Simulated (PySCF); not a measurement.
Level of theory: PySCF with ωB97X-D3(BJ)/def2-TZVP // PBE0-D3(BJ)/def2-TZVP. Isolated molecules, 0 K electronic values unless said otherwise. One relaxed conformer stands for a flexible species; it need not be the lowest. 

Reference species (SMILES): `[SiH3][SiH2]C=[SiH2]` (Si–C–Si–Si torsion 0°) (neutral, multiplicity 1).

```yaml
HOMO–LUMO gap: 9.45 eV
S1 oscillator strength: 0.356
```

Changed species: `[SiH3][Si@@H]1C[SiH2]1`.

Q: What does the change do to the HOMO–LUMO gap and S1 oscillator strength?

A: the HOMO–LUMO gap rises by 0.88 eV, to 10.33 eV; the S1 oscillator strength falls by 0.315, to 0.041.
